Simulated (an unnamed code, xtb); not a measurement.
C4H11NSi: 5 structures ranked

5 gas-phase structures of C4H11NSi, from a drawn sample of its isomers (lower ones may exist). Each was relaxed with GFN2-xTB; where two conformers were screened, the lower at r2SCAN-D4/def2-SVP is listed:

A. `C=CC[SiH2]CN`, a singlet
B. `C=C[Si@@H](C)CN`, a singlet
C. `C=CC[Si@@H](C)N`, a singlet
D. `C=C[C@@H](N)[SiH2]C`, a singlet
E. `C=C[Si](C)(C)N`, a singlet

Question: Estimate their order in r2SCAN-D4/def2-SVP energy at these geometries, lowest first.

Answer: Calculated order at r2SCAN-D4/def2-SVP: E (0.0), C (33.8), B (135.4), D (148.0), A (165.5) kJ/mol.

Energies above the lowest of each column, in kJ/mol; the last columns are at PBE-D3(BJ)/def2-SVP geometries and were run for some of them only (a dash: not run or not comparable):

```json
{"structure": "E", "GFN2-xTB": "42.6", "HF/STO-3G": "0.0", "r2SCAN-D4/def2-SVP": "0.0", "PBE-D3(BJ)/def2-SVP": "0.0", "CCSD(T)/def2-SVP + ΔMP2/def2-TZVPP": "0.0"}
{"structure": "C", "GFN2-xTB": "0.0", "HF/STO-3G": "45.4", "r2SCAN-D4/def2-SVP": "33.8", "PBE-D3(BJ)/def2-SVP": "28.5", "CCSD(T)/def2-SVP + ΔMP2/def2-TZVPP": "39.3"}
{"structure": "B", "GFN2-xTB": "127.2", "HF/STO-3G": "110.1", "r2SCAN-D4/def2-SVP": "135.4", "PBE-D3(BJ)/def2-SVP": "122.3", "CCSD(T)/def2-SVP + ΔMP2/def2-TZVPP": "150.4"}
{"structure": "D", "GFN2-xTB": "80.6", "HF/STO-3G": "136.5", "r2SCAN-D4/def2-SVP": "148.0", "PBE-D3(BJ)/def2-SVP": "–", "CCSD(T)/def2-SVP + ΔMP2/def2-TZVPP": "–"}
{"structure": "A", "GFN2-xTB": "90.4", "HF/STO-3G": "149.4", "r2SCAN-D4/def2-SVP": "165.5", "PBE-D3(BJ)/def2-SVP": "–", "CCSD(T)/def2-SVP + ΔMP2/def2-TZVPP": "–"}
```

CCSD(T)/def2-SVP + ΔMP2/def2-TZVPP puts E lowest of those it was run on; GFN2-xTB picks C. Flexible structures stand in one conformer each, not always the lowest. Frequencies (GFN2-xTB) were run for B, C, E alone. The ΔMP2 step shifts differences by up to 19.9 kJ/mol, which makes them less sure. ΔMP2 is the change of the MP2 energy from the smaller to the larger basis.

Over these structures GFN2-xTB departs from r2SCAN-D4/def2-SVP by 36.5 kJ/mol on average once a common shift is removed. The r2SCAN-D4/def2-SVP energy: about 1.7 s on a shared host (unnamed code).

Hardware for the timed runs behind this: 2 threads of Intel Xeon 6975P-C (Granite Rapids). The machines were shared, and the unnamed code was a development build.
